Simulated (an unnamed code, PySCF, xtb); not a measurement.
Gas-phase reaction in SMILES: FC1=C(F)OC1 [3,4-difluoro-2H-oxete] + 5 C (CH4) + O (H2O) -> C=C (C2H4) [ethene] + CC (C2H6) + 2 CF (CH3F) [fluoromethane] + 2 CO (CH4O) [methanol]
Structures are relaxed separately at B3LYP-D3(BJ)/def2-TZVP in the unnamed code, one conformer each, not searched for the lowest. Frequencies are from the unnamed code or PySCF.

Wanted: bond separation energy (enthalpy at 298 K, with B3LYP-D3(BJ) rigid-rotor harmonic-oscillator terms), in kJ/mol. Correlated levels leave the core frozen unless marked. Spin-orbit coupling is left out. No relativistic terms. Basis-set limits of correlation are two-point, X^-3; Hartree-Fock from the larger set. [CCSD(T)-MP2]/basis is that difference in the basis named.

| level | program | bond separation energy (kJ/mol) |
|---|---|---|
| GFN1-xTB | xtb | 13.8 |
| HF/STO-3G | unnamed code | 31.4 |

Task: What does RI-MP2/CBS(cc-pVTZ,cc-pVQZ)+[CCSD(T)-MP2]/cc-pVTZ (unnamed code) give?

Result: 8.1 kJ/mol, so HF/STO-3G differs from it by 23.3 kJ/mol.
